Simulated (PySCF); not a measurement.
Isomers of C6H7Cl, one GFN2-xTB conformer each. Single-point energies are computed at PBE0/pcSseg-1 (PySCF, gas phase, no added dispersion term), electronic only.

Question: Rank them by PBE0/pcSseg-1 energy, lowest first (kcal/mol).
A. `Cl[C@]12C[C@@H]3[C@H](C1)[C@@H]32`
B. `C=C1CC/C1=C/Cl`

Answer: B (0.0), A (9.5).

As drawn, the lower has a C=C bond outside aromatic rings, which the higher lacks; the higher has a three-membered ring, which the lower lacks. GFN2-xTB itself gives, in the same order: 1.2, 0.0. GFN2-xTB puts Cl[C@]12C[C@@H]3[C@H](C1)[C@@H]32 lowest instead.

Question: Which frontier levels, dipoles and rotational constants go with these structures?

Answer: 
```json
{"SMILES": "C=C1CC/C1=C/Cl", "HOMO (eV, PBE0/pcSseg-1)": "-6.57", "LUMO (eV)": "-1.23", "dipole (D)": "1.92", "A, B, C (MHz)": "4280, 1487, 1119"}
{"SMILES": "Cl[C@]12C[C@@H]3[C@H](C1)[C@@H]32", "HOMO (eV, PBE0/pcSseg-1)": "-7.52", "LUMO (eV)": "1.19", "dipole (D)": "2.08", "A, B, C (MHz)": "4906, 1875, 1707"}
```

Of two timed runs behind this (PBE0/pcSseg-1 NMR shielding; inputs of 14 atoms), the shorter needed 15 s of wall time and the longer 40 s, on one thread of Arm Neoverse N1 or Arm Neoverse V2. The hosts were shared with other jobs.
